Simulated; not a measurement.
Reactions of `F[SiH2][CH2][AlH2]`.

Program: an electronic-structure code. Geometries: PBE0-D4/def2-TZVP. ΔE: electronic, gas phase. CCSD(T)/CBS is the MP2 limit (def2-TZVPP, def2-QZVPP) plus CCSD(T) − MP2 in def2-TZVPP, frozen cores. This one scheme is used for every species, atoms too. Functionals use def2-TZVPP. No spin–orbit coupling; open shells (•) take unrestricted orbitals. Spin–orbit coupling would lower the free atoms: a little for Al, C, F, Si. Elements past krypton have def2 core potentials. For Se, Te outer-core shells are correlated without core-valence functions, so the limit isn't a true one: a few kJ/mol of doubt a bond, and 10 to 20 or more in all where bonds break to atoms. Scalar relativity is left out up to krypton. One conformer a species, not always the lowest. Close contacts that the SMILES don't draw, and that count in the energies: Se···Al 2.70 Å in `[AlH2][CH2][SiH2][SeH]`.

```csv
reaction,CCSD(T)/CBS(def2) (kJ/mol)
`F[SiH2][CH2][AlH2]` → `[CH3][AlH][SiH2]F`,?
`F[SiH2][CH2][AlH2]` + H₂ → `[AlH2][CH2][SiH3]` + H–F,119
`F[SiH2][CH2][AlH2]` + `O=CO` → `O=CO[SiH2]F` + `[CH3][AlH2]`,?
`F[SiH2][CH2][AlH2]` → `[CH3][AlH2]` + `F[SiH]`,226
`F[SiH2][CH2][AlH2]` + `B[SiH2]O` → `B[SiH2]O[SiH2]F` + `[CH3][AlH2]`,-110
`F[SiH2][CH2][AlH2]` + `CO[SiH](O)F` → `CO[SiH](F)O[SiH2]F` + `[CH3][AlH2]`,-106
`F[SiH2][CH2][AlH2]` + CH₃OH → `CO[CH2][AlH2]` + `F[SiH3]`,?
`F[SiH2][CH2][AlH2]` + H₂Se → `[AlH2][CH2][SiH2][SeH]` + H–F,35
`F[SiH2][CH2][AlH2]` → Al• + C• + F• + 6 H• + Si•,3322
`F[SiH2][CH2][AlH2]` + H₂Te → `F[SiH2]C[TeH]` + `[AlH3]`,49
```

(1) Fill in the missing values. (An estimate is asked.)

Largest T1 diagnostic: 0.018, for Al•.

Results:

(1) The program gave: `F[SiH2][CH2][AlH2]` → `[CH3][AlH][SiH2]F`: +30.1 kJ/mol; `F[SiH2][CH2][AlH2]` + `O=CO` → `O=CO[SiH2]F` + `[CH3][AlH2]`: -71.8 kJ/mol; `F[SiH2][CH2][AlH2]` + CH₃OH → `CO[CH2][AlH2]` + `F[SiH3]`: +125.1 kJ/mol.

Wall times of runs on species here (2 to 13 atoms): PBE0-D4/def2-TZVPP single point (21 runs), 0.05 to 4.3 s each on 2 to 4 threads, plus one NVIDIA H100 GPU for one of the runs; PBE0-D4/def2-TZVP vibrational analysis (18 runs), 0.15 s to 3.2 min each on 2 to 4 threads. They ran on various AMD EPYC, Arm Neoverse and Intel Xeon processors (where recorded). Some hosts and some GPUs were shared, and the program was a development build.
